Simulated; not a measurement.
Reaction: BNH2 (SMILES B=N) → BNH (SMILES B=[N], doublet) + H (doublet) (the H-N bond breaks)
Each species at its own B3LYP-D3(BJ)/def2-TZVP minimum.

Total energies in hartree. Open shells are spin-unrestricted; no spin-orbit coupling. Cores are frozen in correlated methods. No relativity. For partners of very few electrons the exact lower level stands in for a higher one. The UHF reference of HBN (B=[N], doublet) is spin-contaminated (<S^2> up to 0.03 over the pure value in the sets run).

```tsv
species	HF/cc-pVTZ	CCSD(T)/cc-pVTZ	HF/cc-pVQZ	CCSD(T)/cc-pVQZ	CCSDT(Q)/cc-pVQZ
1: BNH2 (SMILES B=N)	-80.32613	-80.65587	-80.33254	-80.68038	-80.68148
2: BNH (SMILES B=[N], doublet)	-79.66037	-79.94146	-79.66593	-79.96304	-79.96470
3: H (doublet)	-0.49981	-0.49981	-0.49995	-0.49995	-0.49995
```

Question: Work out the bond dissociation energy (enthalpy at 298 K, B3LYP-D3(BJ) rigid-rotor harmonic-oscillator terms) in kJ/mol: take Hartree-Fock from cc-pVQZ, extrapolate the CCSD(T) correlation energy as X^-3 (X = 3, 4), and add CCSDT(Q) - CCSD(T) in cc-pVQZ. The further terms named in the bracket sum to -0.00992 hartree. 1 hartree = 2625.5 kJ/mol.

Answer: 
Species 1: correlation (64·(-0.34784) - 27·(-0.32974))/37 = -0.36105; step -0.00110; E1 = -80.33254 + (-0.36105) + (-0.00110) = -80.69469
Species 2: correlation (64·(-0.29711) - 27·(-0.28109))/37 = -0.30880; step -0.00166; E2 = -79.66593 + (-0.30880) + (-0.00166) = -79.97639
Species 3: correlation (64·(0.00000) - 27·(0.00000))/37 = 0.00000; step +0.00000; E3 = -0.49995 + (0.00000) + (+0.00000) = -0.49995
-1·E1 +1·E2 +1·E3 -0.00992 = 0.20843 hartree = 547.2 kJ/mol.
